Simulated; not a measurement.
C₂H₄OSeSi (`O[SiH]1C=C1[SeH]`), 9 atoms. Total charge 0; spin multiplicity 1. Correlated methods include outer-core shells of Se, which these sets cover unevenly. Scalar relativity is left out up to krypton. All runs use 4 threads of an Arm Neoverse V1 on a shared host. Correlated methods freeze the cores.

Q: How many basis functions does each run have, and how long does it take? RHF-CCSD(T)/def2-TZVPP energy; RKS PBE0-D4/def2-SVP energy; RKS LC-ωPBE/def2-TZVPP energy; RKS PBE0-D4/def2-QZVPP energy; RKS ωB97M-V/def2-QZVPP energy; RKS r2SCAN-D4/def2-TZVPP energy and forces; RKS ωB97X-V/def2-TZVPP energy; RKS ωB97M-V/def2-SVP energy; RKS PBE0-D4/def2-TZVP frequencies; RKS SPW92 (LDA)/def2-TZVPP energy; RHF-CCSD(T)/def2-SVP energy; RKS PBE0-D4/def2-TZVP relaxation (9 steps). (Estimate.)

A: The calculation gave: Other jobs shared the machine, so times are rough.

```tsv
level	job	functions	wall time	peak host memory (GiB)
RKS SPW92 (LDA)/def2-TZVPP	energy	239	1.4 s	0.32
RKS PBE0-D4/def2-SVP	energy	112	1.4 s	0.47
RKS LC-ωPBE/def2-TZVPP	energy	239	3.1 s	0.47
RKS ωB97M-V/def2-SVP	energy	112	6 s	0.47
RKS r2SCAN-D4/def2-TZVPP	energy and forces	239	6 s	0.36
RHF-CCSD(T)/def2-SVP	energy	112	8.5 s	0.54
RKS ωB97X-V/def2-TZVPP	energy	239	9.5 s	0.82
RKS PBE0-D4/def2-QZVPP	energy	450	11 s	1.8
RKS ωB97M-V/def2-QZVPP	energy	450	24 s	2.1
RKS PBE0-D4/def2-TZVP	relaxation (9 steps)	202	44 s	0.61
RKS PBE0-D4/def2-TZVP	frequencies	202	2.9 min	0.6
RHF-CCSD(T)/def2-TZVPP	energy	239	3.6 min	4.6
```

LC-ωPBE has ω = 0.4 bohr⁻¹.
